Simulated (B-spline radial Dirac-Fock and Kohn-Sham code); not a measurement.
# Binding energies of V⁵⁺

System: V⁵⁺ in the configuration [Ne] 3s2 3p6, inside a Watson sphere of charge -5 and radius 1.8 Å (a model of the Madelung potential; inside it an electron's potential energy is raised by 40.0 eV); nuclear rms radius 3.6002 fm (A = 51).

Input file task.json (cfg lists n, l and occupation; rrms is the nuclear radius in fm):

```json
{"items": [{
  "Z": 23,
  "q": 5,
  "cfg": [[1, 0, 2], [2, 0, 2], [2, 1, 6], [3, 0, 2], [3, 1, 6]],
  "A": 51,
  "rrms": 3.6002,
  "watson": [-5, 1.8],
  "do": ["binding"]
}]}
```

Run with: `python xray_run.py task.json out`

Model: Dirac-Fock (average of configuration) total-energy differences with a finite nucleus, the Breit interaction including its frequency dependence, and self-energy and vacuum-polarisation corrections. Program: a radial atomic solver. Correlation energy is missing from these numbers. Energies are counted from the vacuum level.

All terms are in eV, carry their sign (relaxation lowers the binding energy) and add up to the binding energy; ⟨r⟩ is the mean radius of the orbital in the initial state.

```
subshell  −ε (Koopmans)  relaxation  Gaunt  retardation  self-energy  vacuum polarisation  binding energy  ⟨r⟩ (bohr)
       K         5563.2      -30.99  -5.57         0.33        -2.56                 0.20          5524.6       0.066
      L1          700.7       -8.73  -0.32         0.00        -0.24                 0.02           691.4       0.306
      L2          593.7      -10.13  -0.60         0.06         0.04                 0.00           583.1       0.271
      L3          586.5       -9.99  -0.40         0.06         0.02                 0.00           576.2       0.273
      M1          122.9       -1.09  -0.03         0.00        -0.04                 0.00           121.7       0.905
      M2          89.08       -1.10  -0.07         0.01         0.01                 0.00           87.93       0.943
      M3          88.07       -1.07  -0.04         0.01         0.00                 0.00           86.97       0.949
```

For the deepest level, K (1s), the Breit terms make up -0.095 % of the binding energy, QED -0.043 % and orbital relaxation -0.561 %.

Spin-orbit splittings: 2p 6.91 eV, 3p 0.96 eV.

Values without a named source are computed, but for edge energies of neutral atoms, which are taken from tables.
